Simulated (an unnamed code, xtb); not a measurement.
Relative energy of two structures of AlBClH5Si

We compare I, a singlet given by its coordinates, with II, a singlet given by its coordinates. Both are isolated molecules in the gas phase, relaxed with B3LYP-D3(BJ)/6-311G**.

I (Å):

```xyz
9

Al   -0.1168    1.8497   -0.9125
B    -1.0079   -0.1149   -0.9434
Cl   -0.3255    3.2038   -2.5368
Si   -2.6839    0.6910   -0.8662
H    -3.4840    0.7474    0.3809
H    -3.3071    1.5152   -1.9271
H    -0.3157    0.0104   -1.9409
H    -0.5398   -0.6580    0.0060
H     1.0963    2.1030    0.0550
```

Close contacts (Å): Al1–B2 2.16, Al1–Cl3 2.12, Al1–Si4 2.82, B2–Si4 1.86, Al1–H7 2.12, Al1–H9 1.57, B2–H7 1.22, B2–H8 1.19, Si4–H5 1.48, Si4–H6 1.48.

II (Å):

| atom | x (Å) | y (Å) | z (Å) |
| --- | --- | --- | --- |
| Al | 0.3727 | 1.3282 | -2.9785 |
| B | 0.5649 | -0.2586 | -1.6565 |
| Cl | 0.0818 | 2.8778 | -4.3806 |
| Si | -0.8200 | -1.6133 | -2.2403 |
| H | -2.2159 | -1.0867 | -2.1890 |
| H | -0.6165 | -2.0977 | -3.6375 |
| H | -0.7734 | -2.8103 | -1.3526 |
| H | 1.7105 | -0.5701 | -1.8519 |
| H | 0.3401 | 0.2969 | -0.6131 |

Close contacts (Å): Al1–B2 2.07, Al1–Cl3 2.11, B2–Si4 2.02, B2–H8 1.20, B2–H9 1.20, Si4–H5 1.49, Si4–H6 1.49, Si4–H7 1.49.

Task: Estimate E(II) − E(I) at the level CCSD(T)/def2-SVP + ΔMP2/def2-TZVPP.

Result: Calculated at CCSD(T)/def2-SVP + ΔMP2/def2-TZVPP: E(II) − E(I) = −0.082 eV, so structure II lies lower.

How the difference moves with the method:

```
                             level               geometry  E(II) − E(I) (eV)  departure from the last row (eV)  job, with rough time for the two
                          GFN2-xTB               GFN2-xTB              +0.211                            +0.293                      optimisation
                         HF/STO-3G               GFN2-xTB              −0.979                            −0.897              single point, 0.42 s
                r2SCAN-D4/def2-SVP               GFN2-xTB              −0.385                            −0.303               single point, 3.1 s
             B3LYP-D3(BJ)/6-311G**  B3LYP-D3(BJ)/6-311G**              −0.167                            −0.085                optimisation, 86 s
                       HF/def2-SVP  B3LYP-D3(BJ)/6-311G**              −0.106                            −0.024           part of the CCSD(T) run
                      MP2/def2-SVP  B3LYP-D3(BJ)/6-311G**              −0.071                            +0.011           part of the CCSD(T) run
                  CCSD(T)/def2-SVP  B3LYP-D3(BJ)/6-311G**              −0.074                            +0.009                      single point
CCSD(T)/def2-SVP + ΔMP2/def2-TZVPP  B3LYP-D3(BJ)/6-311G**              −0.082                                                  single point, 17 s
```

GFN2-xTB puts the two in the other order. The largest departure from CCSD(T)/def2-SVP + ΔMP2/def2-TZVPP is that of HF/STO-3G, 0.897 eV. The last row adds to CCSD(T) the change of the MP2 difference between the two basis sets, here −0.009 eV.

With harmonic frequencies from B3LYP-D3(BJ)/6-311G** (ideal gas, rigid rotor, one conformer each, 298.15 K, 1 atm): on the last row, ΔE + ΔZPE = −0.056 eV. A mode under 50 cm⁻¹ makes harmonic enthalpies and free energies unreliable, so none is given.

The correlated steps freeze 16 core orbitals. Programs: unnamed code, xtb 6.7.1; the last row on 2 threads of Intel(R) Xeon(R) Platinum 8259CL CPU @ 2.50GHz (Skylake/Cascade Lake) on a shared host.
